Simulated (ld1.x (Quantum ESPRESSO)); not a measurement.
**What the settings do to the TM semilocal potential of Pu (Z = 94)**

Base potential:

ld1.x (Quantum ESPRESSO) 7.5 input, shortened:

```
&input
   title='Pu', zed=94., rel=1, dft='PZ', iswitch=3,
   config='[Rn] 5f6 6d0 7s2 7p0'
 /
 &inputp
   pseudotype=1, tm=.true., lloc=1,
   nlcc=.false.
 /
4
6S  1  0   2.00   0.00  1.40  1.40  0.0
6D  3  2   0.00   0.00  4.15  4.15  0.0
5F  4  3   6.00   0.00  1.00  1.00  0.0
6P  2  1   6.00   0.00  2.05  2.05  0.0
 &test
   configts(1)='5f6 6s2 6p6 6d0 7s2 7p0'
 /
```

Occupied shells without a wave of their own: 7s. They enter only through the test configuration that unscreens the potential.

All-electron outer shells of the reference configuration (LDA (PZ), scalar-relativistic, ld1.x):

```
shell  level (eV)  outermost node (bohr)  outermost maximum (bohr)
   5p     -222.98                   0.39                      0.67
   5d     -106.01                   0.41                      0.76
   6s      -49.25                   0.75                      1.29
   6p      -22.54                   0.85                      1.56
   7s       -4.04                   1.69                      3.43
   5f       -2.13                   0.42                      0.99
   6d       -1.49                   1.03                      2.48
   7p       -1.03                   2.18                      5.11
```

Cutoffs, loose and tight: the cutoffs (Ry, on a coarse ladder) from which the occupation-weighted sum of valence levels, in a spherical-Bessel basis at the reference potential, stays within 10 and 1 mRy of its value at 400 Ry. They do not see the model core or the augmentation charge, which bear on the density cutoff. Test errors are all-electron minus pseudo excitation energies from the reference, over the configurations 5f6 6s2 6p6 6d0 7s1 7p0; 5f6 6s2 6p6 6d0 7s0 7p0; 5f5 6s2 6p6 6d0 7s0 7p0; 5f6 6s2 6p6 6d0 7s1.5 7p0; 5f6 6s2 6p6 6d0 7s1 7p1; 5f5 6s2 6p6 6d0 7s2 7p0; 5f5 6s2 6p6 6d1 7s1 7p0 (two spin-polarised tests are not counted in the largest error). A dash means not determined; rows that change the core or the reference have their own tests. The largest error is taken over the tests solved by every variant that gives reliable tests at all: 5f5 6s2 6p6 6d0 7s0 7p0; 5f5 6s2 6p6 6d0 7s2 7p0; 5f5 6s2 6p6 6d1 7s1 7p0; 5f6 6s2 6p6 6d0 7s0 7p0; 5f6 6s2 6p6 6d0 7s1 7p0; 5f6 6s2 6p6 6d0 7s1.5 7p0.

Cutoffs are not given where the Bessel-basis levels miss the radial ones by over 6 mRy, ghosts where they miss by over 20 mRy; a channel whose overlap is not positive is not tested.

A semilocal file is local in each channel, so a ghost entry of none says nothing of the separable form that plane-wave codes build from it.

| change | outcome | cutoff, loose | cutoff, tight | bound ghosts | largest test error (meV) |
| --- | --- | --- | --- | --- | --- |
| base | generated | 180 Ry | 230 Ry | none | -266 |
| wave 5f (bound): rc 1.00 bohr becomes 5f (bound): rc 0.66 bohr | generated | – | – | not determined | -222 |
| wave 5f (bound): rc 1.00 bohr becomes 5f (bound): rc 0.76 bohr | generated | over 300 Ry | over 300 Ry | none | -244 |
| wave 5f (bound): rc 1.00 bohr becomes 5f (bound): rc 0.86 bohr | generated | 260 Ry | 300 Ry | none | -257 |
| wave 5f (bound): rc 1.00 bohr becomes 5f (bound): rc 0.94 bohr | generated | 230 Ry | 260 Ry | none | -262 |
| wave 5f (bound): rc 1.00 bohr becomes 5f (bound): rc 1.06 bohr | generated | 160 Ry | 200 Ry | none | -268 |
| wave 5f (bound): rc 1.00 bohr becomes 5f (bound): rc 1.50 bohr | generated | 110 Ry | 140 Ry | none | -273 |

Problem. What comes out with this change to the base: wave 5f (bound): rc 1.00 bohr becomes 5f (bound): rc 1.16 bohr?

Solution. outcome: generated; cutoff, loose: 140 Ry; cutoff, tight: 180 Ry; bound ghosts: none; largest test error (meV): -270.

Problem. What comes out with this change to the base: wave 5f (bound): rc 1.00 bohr becomes 5f (bound): rc 1.38 bohr?

Solution. outcome: generated; cutoff, loose: 120 Ry; cutoff, tight: 140 Ry; bound ghosts: none; largest test error (meV): -272.

Problem. What comes out with this change to the base: wave 5f (bound): rc 1.00 bohr becomes 5f (bound): rc 1.28 bohr?

Solution. outcome: generated; cutoff, loose: 140 Ry; cutoff, tight: 160 Ry; bound ghosts: none; largest test error (meV): -272.

Reading the sweep of the f radius (base included, trends over the rows without a ghost): The loose cutoff falls from 260 Ry at 0.86 to 110 Ry at 1.5 bohr. A larger radius leaves more room for a smooth pseudo-wave, so fewer plane waves are needed; a smaller one forces it to follow the all-electron wave where it bends sharply.

Run times: 10 timed runs behind this needed 9 to 12 s of wall time each (median 10 s), on one thread (processor not recorded).
